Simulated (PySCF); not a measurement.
## Te(eta1-allyl)2: computed shieldings and shifts

Te(eta1-allyl)2, C6H10Te, point group C1.

Bonds: Te1-C2, Te1-C10, C2-C3, C3-C4, C10-C11, C11-C12. C2 carries H5, H6; C3 carries H7; C4 carries H8, H9; C10 carries H13, H14; C11 carries H15; C12 carries H16, H17.

GIAO calculations in PySCF 2.14.0 with density-fitted response routines on the PBE0-D3(BJ)/def2-SVP structure: isolated species, scalar relativity only through the core potential, equivalent atoms averaged; basis pcSseg-1 (def2-TZVP on Te).

Problem. Give the isotropic shieldings (ppm) with KT2, PBE0.

Solution. 
```csv
atoms,environment,KT2,PBE0
C3/C11,"carbon bonded to 2 C, H",50.9,41.7
C4/C12,"carbon bonded to C, 2 H",70.6,61.7
C2/C10,"carbon bonded to C, Te, 2 H",149.7,153.4
H7/H15,hydrogen on a carbon bonded to 2 C,25.06,25.02
H8/H9/H16/H17,hydrogen on a carbon bonded to C,26.16,26.02
H5/H6/H13/H14,"hydrogen on a carbon bonded to C, Te",27.89,28.17
HOMO–LUMO gap (eV),–,3.20,5.14
```

Problem. And the chemical shifts, against references computed in the same way?

Solution. 
| atoms | nucleus, reference | KT2 | PBE0 |
| --- | --- | --- | --- |
| C3/C11 | 13C, TMS | 132.3 | 142.7 |
| C4/C12 | 13C, TMS | 112.7 | 122.7 |
| C2/C10 | 13C, TMS | 33.5 | 31.0 |
| H7/H15 | 1H, TMS | 6.12 | 6.25 |
| H8/H9/H16/H17 | 1H, TMS | 5.02 | 5.25 |
| H5/H6/H13/H14 | 1H, TMS | 3.29 | 3.10 |

Problem. Which part of the shielding of C3/C11 depends on the functional?

Solution. Diamagnetic: KT2 255, PBE0 255 ppm; paramagnetic: KT2 -205, PBE0 -214 ppm. The diamagnetic part, set mainly by inner electrons, hardly moves; the paramagnetic part goes with low-lying magnetically allowed excitations and carries the spread.

Te is described by an effective core potential, so it has no shielding of its own here; spin–orbit effects on the atoms bonded to it, which can be large, are absent, and the values of these neighbours are rough.

Wall times with 17 atoms in the input: PBE0/pcSseg-1 Te:def2-TZVP NMR shielding, 71 s; KT2/pcSseg-1 Te:def2-TZVP NMR shielding, 76 s. They ran on one thread of Arm Neoverse N1. The times give a sense of scale, and aren't a controlled comparison. The hosts were shared with other jobs.
